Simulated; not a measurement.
The multiplicity was assumed; other spin states weren't computed. def2 core potentials replace the inner electrons of In. The geometry has D3d symmetry (within 0.05 Å) and had no frequency check at the DFT level, so a distortion to lower symmetry isn't ruled out.

Species: In6P6 cluster started as a hexagonal prism (charge 0, multiplicity 1).

Calculation: PBE0-D3(BJ)/def2-SVP run with an electronic-structure code. No frequencies were computed at this level.

Input:
```yaml
crystal:
  periodic: [false, false, false]
  atoms:
    - { symbol: In, position_ang: [2.167118, -0.003846, 1.188189] }
    - { symbol: P, position_ang: [1.442074, 2.496015, 1.474679] }
    - { symbol: In, position_ang: [-1.086312, 1.873464, 1.183199] }
    - { symbol: P, position_ang: [-2.893593, -0.001236, 1.453481] }
    - { symbol: In, position_ang: [-1.087696, -1.876657, 1.178268] }
    - { symbol: P, position_ang: [1.440095, -2.505662, 1.460794] }
    - { symbol: P, position_ang: [2.889626, 0.001923, -1.458611] }
    - { symbol: In, position_ang: [1.086865, 1.881801, -1.174119] }
    - { symbol: P, position_ang: [-1.439108, 2.506769, -1.460736] }
    - { symbol: In, position_ang: [-2.158931, 0.003778, -1.188657] }
    - { symbol: P, position_ang: [-1.44325, -2.499951, -1.469715] }
    - { symbol: In, position_ang: [1.083112, -1.876499, -1.186773] }
basis:
  gaussian: { orbitals: def2-svp }
hamiltonian:
  xc: pbe0
  dispersion: d3bj
relax:
  max_steps: 150
  f_tol: 0.02
scf:
  lower_state_search: light
```

Output:

```
Functional definition: PBE0
3228 factors; integrals over basis functions are off by at most 2.2e-4 eV
mean field evaluation 1: about -86739.8182 eV, gradient 3.6e1 eV
mean field evaluation 2: about -86736.3344 eV, gradient 4.8e1 eV
mean field evaluation 4: about -86744.5806 eV, gradient 1.1e0 eV
mean field evaluation 8: about -86744.5860 eV, gradient 8.7e-2 eV
mean field evaluation 16: about -86744.5860 eV, gradient 8.7e-5 eV
mean field -86744.58600171 eV, -3187.8047379708 hartree, gradient 8.7e-5 eV, S^2 0.000000; 2 other end points of the search recorded, 0 dependent functions left out
reference -86744.58604549 eV, -3187.8047395797 hartree; 108, 108 occupied and 156, 156 virtual orbitals, 3228 factors
relax step   1: F+E_penalty+E_count = -86745.81569401 eV  Δ(F+E_penalty+E_count) = +0.000e0 eV  max|allowed force component| = 9.646e-1 eV/Å  Δτ_max = 0.0000 Å  (49 SCF iters, accepted)
these checks for a lower state are left out or cut short: starts, cluster_reference, orbital_swaps, neighbouring_geometries, increment
3228 factors; integrals over basis functions are off by at most 1.7e-4 eV
mean field -86744.61571106 eV, -3187.8058297691 hartree, gradient 6.8e-5 eV, S^2 0.000000; 0 other end points of the search recorded, 0 dependent functions left out
reference -86744.61575388 eV, -3187.8058313426 hartree; 108, 108 occupied and 156, 156 virtual orbitals, 3228 factors
relax step   2: F+E_penalty+E_count = -86745.95061228 eV  Δ(F+E_penalty+E_count) = -1.349e-1 eV  max|allowed force component| = 8.828e-1 eV/Å  Δτ_max = 0.1939 Å  (33 SCF iters, accepted)
these checks for a lower state are left out or cut short: starts, cluster_reference, orbital_swaps, neighbouring_geometries, increment
3228 factors; integrals over basis functions are off by at most 2.1e-4 eV
mean field evaluation 32: about -86745.0049 eV, gradient 1.4e-3 eV
mean field -86745.00492527 eV, -3187.8201331274 hartree, gradient 1.8e-5 eV, S^2 0.000000; 0 other end points of the search recorded, 0 dependent functions left out
reference -86745.00496831 eV, -3187.8201347091 hartree; 108, 108 occupied and 156, 156 virtual orbitals, 3228 factors
relax step   3: F+E_penalty+E_count = -86746.29867068 eV  Δ(F+E_penalty+E_count) = -3.481e-1 eV  max|allowed force component| = 2.312e-1 eV/Å  Δτ_max = 0.0799 Å  (36 SCF iters, accepted)
these checks for a lower state are left out or cut short: starts, cluster_reference, orbital_swaps, neighbouring_geometries, increment
3228 factors; integrals over basis functions are off by at most 2.0e-4 eV
mean field -86745.03661183 eV, -3187.8212975872 hartree, gradient 1.4e-5 eV, S^2 0.000000; 0 other end points of the search recorded, 0 dependent functions left out
reference -86745.03665501 eV, -3187.8212991741 hartree; 108, 108 occupied and 156, 156 virtual orbitals, 3228 factors
relax step   4: F+E_penalty+E_count = -86746.32681370 eV  Δ(F+E_penalty+E_count) = -2.814e-2 eV  max|allowed force component| = 5.755e-2 eV/Å  Δτ_max = 0.0298 Å  (35 SCF iters, accepted)
these checks for a lower state are left out or cut short: starts, cluster_reference, orbital_swaps, neighbouring_geometries, increment
3228 factors; integrals over basis functions are off by at most 2.0e-4 eV
mean field -86745.03780667 eV, -3187.8213414968 hartree, gradient 7.8e-5 eV, S^2 0.000000; 0 other end points of the search recorded, 0 dependent functions left out
reference -86745.03784988 eV, -3187.8213430845 hartree; 108, 108 occupied and 156, 156 virtual orbitals, 3228 factors
relax step   5: F+E_penalty+E_count = -86746.32964685 eV  Δ(F+E_penalty+E_count) = -2.833e-3 eV  max|allowed force component| = 5.646e-3 eV/Å  Δτ_max = 0.0155 Å  (34 SCF iters, accepted)
3228 factors; integrals over basis functions are off by at most 2.0e-4 eV
mean field evaluation 64: about -86745.0378 eV, gradient 6.8e-5 eV
mean field -86745.03780667 eV, -3187.8213414968 hartree, gradient 7.8e-5 eV, S^2 0.000000; 3 other end points of the search recorded, 0 dependent functions left out
reference -86745.03784988 eV, -3187.8213430845 hartree; 108, 108 occupied and 156, 156 virtual orbitals, 3228 factors
Total energy: -86746.32969006 eV, -3187.8688173354 hartree
Atom 0 at     2.106915    -0.003895     1.160298 Å, force    -0.001549    -0.000325     0.005646 eV/Å
Atom 1 at     1.389622     2.406293     1.413197 Å, force    -0.002004    -0.004166    -0.000774 eV/Å
Atom 2 at    -1.056648     1.825231     1.157091 Å, force     0.002125    -0.000256     0.004384 eV/Å
Atom 3 at    -2.786268    -0.001575     1.397736 Å, force     0.002626     0.000419     0.000449 eV/Å
Atom 4 at    -1.058873    -1.829330     1.148902 Å, force     0.002608     0.000348     0.003319 eV/Å
Atom 5 at     1.386744    -2.414384     1.402068 Å, force    -0.001874     0.004320    -0.000403 eV/Å
Atom 6 at     2.786351     0.001530    -1.397584 Å, force    -0.002516     0.000187    -0.002748 eV/Å
Atom 7 at     1.058692     1.829102    -1.148958 Å, force    -0.000363     0.000874    -0.001333 eV/Å
Atom 8 at    -1.386763     2.414516    -1.402053 Å, force     0.001339    -0.004054    -0.001633 eV/Å
Atom 9 at    -2.106529     0.003932    -1.160355 Å, force    -0.000895    -0.000876    -0.004139 eV/Å
Atom 10 at    -1.389721    -2.406488    -1.412959 Å, force     0.001775     0.004688    -0.001665 eV/Å
Atom 11 at     1.056478    -1.825032    -1.157384 Å, force    -0.001272    -0.001161    -0.001103 eV/Å
Dipole moment:    -0.000033     0.000076    -0.000564 e Å
```

Cost: roughly 14 core-minutes.
